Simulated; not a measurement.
C$_{2}$H$_{8}$BNO, closed shell: a nudged elastic band.

in.yaml

```yaml
crystal:
  periodic: [false, false, false]
  atoms:
    - {symbol: B, position_ang: [0.608284, 0.221766, -0.006596]}
    - {symbol: N, position_ang: [1.956799, 0.617466, 0.007920]}
    - {symbol: O, position_ang: [0.364357, -1.077372, 0.372980]}
    - {symbol: C, position_ang: [-0.937522, -1.600788, 0.403141]}
    - {symbol: H, position_ang: [-1.579640, -1.057022, 1.104614]}
    - {symbol: C, position_ang: [-0.541751, 1.212705, -0.433628]}
    - {symbol: H, position_ang: [2.260532, 1.537840, -0.247807]}
    - {symbol: H, position_ang: [2.695098, -0.008608, 0.278641]}
    - {symbol: H, position_ang: [-1.409673, -1.577613, -0.585070]}
    - {symbol: H, position_ang: [-0.874670, -2.640005, 0.729681]}
    - {symbol: H, position_ang: [-0.168709, 2.202826, -0.702746]}
    - {symbol: H, position_ang: [-1.100322, 0.826036, -1.292335]}
    - {symbol: H, position_ang: [-1.272582, 1.342971, 0.371204]}
basis:
  gaussian: {orbitals: def2-SVP}
hamiltonian: {xc: pbe0, dispersion: d4}
neb:
  images: 5
  climbing: true
  max_iterations: 40
  initial_path: idpp
  final_atoms:
    - {symbol: B, position_ang: [-0.103319, -0.120063, -0.164473]}
    - {symbol: N, position_ang: [1.350081, 0.098395, 0.576242]}
    - {symbol: O, position_ang: [-0.013278, -1.280268, -0.990324]}
    - {symbol: C, position_ang: [-0.766697, -1.451366, 0.236423]}
    - {symbol: H, position_ang: [1.274705, 0.602665, 1.454232]}
    - {symbol: C, position_ang: [-0.705429, 1.277640, -0.614156]}
    - {symbol: H, position_ang: [1.987755, 0.608213, -0.030163]}
    - {symbol: H, position_ang: [1.747944, -0.819465, 0.753085]}
    - {symbol: H, position_ang: [-1.829437, -1.630053, 0.076028]}
    - {symbol: H, position_ang: [-0.324630, -2.176103, 0.925879]}
    - {symbol: H, position_ang: [-0.860010, 1.976437, 0.216372]}
    - {symbol: H, position_ang: [-0.077438, 1.789387, -1.355465]}
    - {symbol: H, position_ang: [-1.680046, 1.124779, -1.083682]}
```

Launched with

```bash
dft run in.yaml --threads 8 --pin off --events-out ev --progress --plain --max-ram 19148MiB
```

Output of the program:

```
Functional definition: PBE0
  name "PBE0"
  cite "Adamo & Barone, J. Chem. Phys. 110, 6158 (1999) doi:10.1063/1.478522"
  cite "Perdew, Burke & Ernzerhof, Phys. Rev. Lett. 77, 3865 (1996) doi:10.1103/PhysRevLett.77.3865"
  parent pbe
  parameter a = 0.25
  parameter kappa = 0.804
  parameter beta = 0.06672455060314922
  exchange = (1 - a)*pbe_x(kappa = kappa, mu = beta*pi^2/3) + a*exact_x
  correlation = pbe_c(beta = beta)
1235 factors; integrals over basis functions are off by at most 3.3e-4 eV
mean field evaluation 1: about -6398.6194 eV, gradient 6.7e1 eV
mean field evaluation 2: about -6395.7562 eV, gradient 7.5e1 eV
mean field evaluation 4: about -6408.1428 eV, gradient 2.5e0 eV
mean field evaluation 8: about -6408.2131 eV, gradient 2.6e-1 eV
mean field evaluation 16: about -6408.2132 eV, gradient 1.7e-5 eV
mean field -6408.21319679 eV, -235.4974913393 hartree, gradient 1.7e-5 eV, S^2 0.000000; 0 other end points of the search recorded, 0 dependent functions left out
the calculation of the forces begins
reference -6408.21322367 eV, -235.4974923269 hartree; 20, 20 occupied and 90, 90 virtual orbitals, 1235 factors
1234 factors; integrals over basis functions are off by at most 1.2e-3 eV
mean field evaluation 32: about -6406.2339 eV, gradient 1.8e-5 eV
mean field -6406.23385038 eV, -235.4247517002 hartree, gradient 1.8e-5 eV, S^2 0.000000; 0 other end points of the search recorded, 0 dependent functions left out
the calculation of the forces begins
reference -6406.23387480 eV, -235.4247525978 hartree; 20, 20 occupied and 90, 90 virtual orbitals, 1234 factors
WARN: NEB end point (image 0): max|allowed force component| = 5.808e-1 eV/Å (the criterion of neb.relax_end_points is 1.000e-2). That is over neb.f_tol: it is no minimum, so the barrier can be far off. Relax it first
WARN: NEB end point (image 6): max|allowed force component| = 3.353e-1 eV/Å (the criterion of neb.relax_end_points is 1.000e-2). That is over neb.f_tol: it is no minimum, so the barrier can be far off. Relax it first
1235 factors; integrals over basis functions are off by at most 7.6e-4 eV
mean field -6406.76730927 eV, -235.4443559529 hartree, gradient 2.6e-5 eV, S^2 0.000000; 0 other end points of the search recorded, 0 dependent functions left out
the calculation of the forces begins
reference -6406.76733658 eV, -235.4443569564 hartree; 20, 20 occupied and 90, 90 virtual orbitals, 1235 factors
1235 factors; integrals over basis functions are off by at most 5.6e-4 eV
mean field evaluation 64: about -6404.4943 eV, gradient 2.4e-5 eV
mean field -6404.49433086 eV, -235.3608255369 hartree, gradient 2.4e-5 eV, S^2 0.000000; 0 other end points of the search recorded, 0 dependent functions left out
the calculation of the forces begins
reference -6404.49435930 eV, -235.3608265822 hartree; 20, 20 occupied and 90, 90 virtual orbitals, 1235 factors
1235 factors; integrals over basis functions are off by at most 4.4e-4 eV
mean field -6402.59391612 eV, -235.2909865833 hartree, gradient 1.8e-5 eV, S^2 0.000000; 0 other end points of the search recorded, 0 dependent functions left out
the calculation of the forces begins
reference -6402.59394525 eV, -235.2909876540 hartree; 20, 20 occupied and 90, 90 virtual orbitals, 1235 factors
1235 factors; integrals over basis functions are off by at most 5.1e-4 eV
mean field evaluation 96: about -6401.4509 eV, gradient 2.7e-2 eV
mean field -6401.45086302 eV, -235.2489801567 hartree, gradient 6.3e-5 eV, S^2 0.000000; 0 other end points of the search recorded, 0 dependent functions left out
the calculation of the forces begins
reference -6401.45089120 eV, -235.2489811923 hartree; 20, 20 occupied and 90, 90 virtual orbitals, 1235 factors
1235 factors; integrals over basis functions are off by at most 1.1e-3 eV
mean field -6403.22304116 eV, -235.3141065021 hartree, gradient 6.0e-5 eV, S^2 0.000000; 0 other end points of the search recorded, 0 dependent functions left out
the calculation of the forces begins
reference -6403.22306631 eV, -235.3141074264 hartree; 20, 20 occupied and 90, 90 virtual orbitals, 1235 factors
NEB iter   1: max|band force component| = 3.749e0 eV/Å  barrier→ = 6.7430 eV  barrier← = 4.7729 eV  Δτ_max = 0.2000 Å  (196 SCF iters)
NEB iter   2: max|band force component| = 3.371e0 eV/Å  barrier→ = 5.6432 eV  barrier← = 3.6731 eV  Δτ_max = 0.2000 Å  (151 SCF iters)
NEB iter   3: max|band force component| = 4.336e0 eV/Å  barrier→ = 4.8502 eV  barrier← = 2.8800 eV  Δτ_max = 0.1001 Å  (148 SCF iters)
NEB iter   4: max|band force component| = 2.912e0 eV/Å  barrier→ = 4.4287 eV  barrier← = 2.4586 eV  Δτ_max = 0.2000 Å  (146 SCF iters)
NEB iter   5: max|band force component| = 2.723e0 eV/Å  barrier→ = 3.7040 eV  barrier← = 1.7339 eV  Δτ_max = 0.2000 Å  (142 SCF iters)
NEB iter   6: max|band force component| = 3.483e0 eV/Å  barrier→ = 3.0806 eV  barrier← = 1.1105 eV  Δτ_max = 0.1006 Å  (142 SCF iters)
NEB iter   7: max|band force component| = 1.512e0 eV/Å  barrier→ = 2.7622 eV  barrier← = 0.7921 eV  Δτ_max = 0.1593 Å  (143 SCF iters)
NEB iter   8: max|band force component| = 7.127e-1 eV/Å  barrier→ = 2.5875 eV  barrier← = 0.6174 eV  Δτ_max = 0.1983 Å  (142 SCF iters)
NEB iter   9: max|band force component| = 2.772e0 eV/Å  barrier→ = 2.7526 eV  barrier← = 0.7825 eV  CI = image 4  Δτ_max = 0.2000 Å  (140 SCF iters)
NEB iter  10: max|band force component| = 1.102e0 eV/Å  barrier→ = 3.2683 eV  barrier← = 1.2982 eV  CI = image 4  Δτ_max = 0.1988 Å  (147 SCF iters)
NEB iter  11: max|band force component| = 6.306e-1 eV/Å  barrier→ = 3.1761 eV  barrier← = 1.2060 eV  CI = image 4  Δτ_max = 0.1237 Å  (141 SCF iters)
NEB iter  12: max|band force component| = 3.071e-1 eV/Å  barrier→ = 3.1646 eV  barrier← = 1.1945 eV  CI = image 4  Δτ_max = 0.1291 Å  (145 SCF iters)
NEB iter  13: max|band force component| = 1.322e-1 eV/Å  barrier→ = 3.1522 eV  barrier← = 1.1821 eV  CI = image 4  Δτ_max = 0.1305 Å  (147 SCF iters)
NEB iter  14: max|band force component| = 2.133e-1 eV/Å  barrier→ = 3.1496 eV  barrier← = 1.1795 eV  CI = image 4  Δτ_max = 0.0652 Å  (138 SCF iters)
NEB iter  15: max|band force component| = 1.045e-1 eV/Å  barrier→ = 3.1490 eV  barrier← = 1.1789 eV  CI = image 4  Δτ_max = 0.1306 Å  (140 SCF iters)
NEB iter  16: max|band force component| = 1.185e-1 eV/Å  barrier→ = 3.1488 eV  barrier← = 1.1786 eV  CI = image 4  Δτ_max = 0.0650 Å  (128 SCF iters)
NEB iter  17: max|band force component| = 2.609e-1 eV/Å  barrier→ = 3.1486 eV  barrier← = 1.1785 eV  CI = image 4  Δτ_max = 0.0326 Å  (131 SCF iters)
NEB iter  18: max|band force component| = 1.000e-1 eV/Å  barrier→ = 3.1486 eV  barrier← = 1.1785 eV  CI = image 4  Δτ_max = 0.0651 Å  (127 SCF iters)
NEB iter  19: max|band force component| = 7.719e-2 eV/Å  barrier→ = 3.1486 eV  barrier← = 1.1785 eV  CI = image 4  Δτ_max = 0.0651 Å  (126 SCF iters)
NEB iter  20: max|band force component| = 8.087e-2 eV/Å  barrier→ = 3.1486 eV  barrier← = 1.1785 eV  CI = image 4  Δτ_max = 0.0326 Å  (125 SCF iters)
NEB iter  21: max|band force component| = 6.243e-2 eV/Å  barrier→ = 3.1486 eV  barrier← = 1.1785 eV  CI = image 4  Δτ_max = 0.0327 Å  (116 SCF iters)
NEB iter  22: max|band force component| = 6.057e-2 eV/Å  barrier→ = 3.1486 eV  barrier← = 1.1785 eV  CI = image 4  Δτ_max = 0.0163 Å  (116 SCF iters)
NEB iter  23: max|band force component| = 3.992e-2 eV/Å  barrier→ = 3.1486 eV  barrier← = 1.1785 eV  CI = image 4  CI's point: of a kind that is not told: the force calls were inconclusive, a negative curvature could not be distinguished from the path's own, the only one lies far off the path, or fixed occupations may fill a level only in part  Δτ_max = 0.0000 Å  (1116 SCF iters)
Total energy: -6405.24509997 eV, -235.3884157928 hartree
Atom 0 at     0.092709    -0.098471    -0.298414 Å, force    -0.000116    -0.000366     0.000344 eV/Å
Atom 1 at     1.432797     0.177208     0.494814 Å, force     0.000328     0.000200    -0.000308 eV/Å
Atom 2 at    -0.078339    -1.435954    -0.676492 Å, force    -0.000104     0.000065     0.000260 eV/Å
Atom 3 at    -0.640604    -1.273055     0.638380 Å, force     0.000419     0.000275    -0.000635 eV/Å
Atom 4 at     0.425427    -0.331120     1.130653 Å, force    -0.000322    -0.000149     0.000126 eV/Å
Atom 5 at    -0.660575     1.139254    -0.923384 Å, force     0.000077     0.000019    -0.000109 eV/Å
Atom 6 at     1.705859     1.140481     0.653494 Å, force    -0.000061     0.000114     0.000038 eV/Å
Atom 7 at     2.219209    -0.422582     0.261974 Å, force     0.000000    -0.000122     0.000039 eV/Å
Atom 8 at    -1.739381    -1.237396     0.673394 Å, force    -0.000077    -0.000036     0.000067 eV/Å
Atom 9 at    -0.227715    -2.008632     1.348894 Å, force    -0.000056    -0.000044     0.000098 eV/Å
Atom 10 at    -0.714739     2.008532    -0.248032 Å, force     0.000008     0.000011     0.000041 eV/Å
Atom 11 at    -0.128880     1.468243    -1.833530 Å, force    -0.000044    -0.000002     0.000038 eV/Å
Atom 12 at    -1.685566     0.873694    -1.221752 Å, force    -0.000053     0.000036     0.000002 eV/Å
Dipole moment:     0.388768     0.356414     0.400113 e Å

[the SCF lines of later steps are left out]
```

The lines “mean field evaluation” count trial sets of orbitals through the whole run, from several starts and some on an approximate energy, so they need not fall steadily or lie above the final value.

The run took about 100 s on 8 CPU threads of an Intel Xeon Platinum 8488C (shared host).
